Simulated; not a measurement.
`C[O][SbH][F]` + NH₃ → `C[O][SbH][NH2]` + H–F  (ligand exchange at the Sb–F bond)

Program: an electronic-structure code. Geometries: PBE0-D4/def2-TZVP. ΔE: electronic, gas phase. CBS: MP2 limit from def2 TZ/QZ plus the TZ coupled-cluster correction, frozen cores. This one scheme is used for every species. Elements past krypton have def2 core potentials. For Sb outer-core shells are correlated without core-valence functions, which leaves a few kJ/mol of doubt a bond. One conformer a species, not always the lowest.

```csv
species,CCSD(T)/CBS(def2) energy (Eh)
`C[O][SbH][F]`,-455.46005
NH₃,-56.50880
`C[O][SbH][NH2]`,-411.55011
H–F,-100.39570
```

**Question.** Work out ΔE.

**Answer.** ΔE = (-411.55011) + (-100.39570) − (-455.46005) − (-56.50880) = 0.02304 Eh = +14.5 kcal/mol.

Largest T1 diagnostic among the species: 0.015.

The D4 term adds −1.2 kcal/mol with B3LYP and −0.7 kcal/mol with PBE0; it sums over pairs of atoms, weighted by their polarisabilities, and B3LYP, whose exchange is more repulsive, gets the larger term. From PBE to PBE0 (25 % exact exchange), in def2-TZVPP and without D4, ΔE moves by −1.1 kcal/mol. In def2-TZVPP, CCSD(T) changes the Hartree–Fock value by −4.6 kcal/mol (the triples alone add −0.5 kcal/mol) and MP2 changes it by −5.7 kcal/mol.

B3LYP here is the variant with VWN-RPA as its local correlation; programs differ in this.

Wall times of runs on species here (2 to 10 atoms): PBE0-D4/def2-TZVPP single point (4 runs), 0.15 to 2.6 s each; CCSD(T)/def2-TZVPP single point (4 runs), 0.25 s to 2.7 min each. They ran on 2 to 4 threads of AMD EPYC 7R13 or Arm Neoverse V1 (where recorded). Some hosts were shared, and the program was a development build.
